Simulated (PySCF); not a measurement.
## 15N chemical shifts

Computational details: NMR shieldings at PBE0/pcSseg-1/GIAO, GFN2-xTB geometry, in PySCF (gas phase, averaged over atoms made equivalent by symmetry, fast rotation or ring inversion, no relativistic terms, one conformer).

Shieldings were converted by a linear fit to measured shifts: 15N: δ = -148.07 − 0.921σ (rms 6.3 ppm, 71 shifts vs CH3NO2, solution or neat liquid). Occasional misses reach two or three times the rms, and more in compound classes unlike the fitted ones.

Q: Give the 15N shifts of `Fc1nncc2ccccc12`, `COCc1cscn1`, `C[P@]1(=N[SiH3])C=C(F)C=C1[SiH3]`.

A: 
```json
{"compound": "[F:1][c:2]1[n:3][n:4][cH:5][c:6]2[cH:7][cH:8][cH:9][cH:10][c:11]12", "environment": "N4: pyridine-type ring nitrogen", "δ (ppm)": "4.0"}
{"compound": "[F:1][c:2]1[n:3][n:4][cH:5][c:6]2[cH:7][cH:8][cH:9][cH:10][c:11]12", "environment": "N3: pyridine-type ring nitrogen", "δ (ppm)": "-46.9"}
{"compound": "COCc1cscn1", "environment": "pyridine-type nitrogen of an azole", "δ (ppm)": "-58.1"}
{"compound": "C[P@]1(=N[SiH3])C=C(F)C=C1[SiH3]", "environment": "nitrogen bonded to P, Si", "δ (ppm)": "-365.0"}
```

Q: Order these by 15N shift, lowest first.
A. CCOc1cncs1
B. C=CC[Si@@H](O)N(C)[SiH3]
C. C=N[SiH2]S[SiH3]

A: B (-369.8 ppm, nitrogen bonded to C, 2 Si), A (-60.7 ppm, pyridine-type nitrogen of an azole), C (-9.5 ppm, imine nitrogen).

Timing: 6 timed runs behind this (PBE0/pcSseg-1 NMR shielding; inputs of 12 to 21 atoms) took 23 to 57 s of wall time each (median 51 s), on one thread of various AMD EPYC, Arm Neoverse and Intel Xeon processors (where recorded). Some hosts were shared, so the times are rough.
